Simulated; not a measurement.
Input (CCSD(T)/def2-SVPD):

Input:
```yaml
crystal:
  periodic: [false, false, false]
  atoms:
    - {symbol: Sn, position_ang: [0.00000000, -0.00000000, -0.00000000]}
    - {symbol: F, position_ang: [-1.55442281, -1.00239212, 0.08359758]}
    - {symbol: F, position_ang: [-0.03709134, 1.70788861, -0.71396746]}
    - {symbol: F, position_ang: [1.59151415, -0.70549649, 0.63036988]}
basis:
  gaussian:
    orbitals: def2-SVPD
total_charge: 1
magnetization: {spin_polarized: false}
correlation: {method: ccsd_t, electrons: outside_noble_gas}
output: {forces: true}
```

End of the output:

```
cycle   4  -18.33392979 eV  change    3.5e-3 eV  update   5.6e-3
cycle   5  -18.32483327 eV  change    9.1e-3 eV  update   2.0e-3
cycle   6  -18.32538252 eV  change   -5.5e-4 eV  update   6.8e-4
cycle   7  -18.32571805 eV  change   -3.4e-4 eV  update   2.1e-4
cycle   8  -18.32552792 eV  change    1.9e-4 eV  update   6.6e-5
cycle   9  -18.32549597 eV  change    3.2e-5 eV  update   2.0e-5
cycle  10  -18.32552153 eV  change   -2.6e-5 eV  update   8.5e-6
perturbative correction -0.48295370 eV, -0.0177482210 hartree
the calculation of the forces begins
Total energy: -13927.35149420 eV, -511.8207271139 hartree
Atom 0 at     0.000000    -0.000000    -0.000000 Å, force    -0.000000    -0.000000    -0.000000 eV/Å
Atom 1 at    -1.554423    -1.002392     0.083598 Å, force    -0.839624    -0.541444     0.045155 eV/Å
Atom 2 at    -0.037091     1.707889    -0.713967 Å, force    -0.020035     0.922519    -0.385651 eV/Å
Atom 3 at     1.591514    -0.705496     0.630370 Å, force     0.859659    -0.381075     0.340495 eV/Å
Dipole moment:     0.000000     0.000000    -0.000000 e Å
```
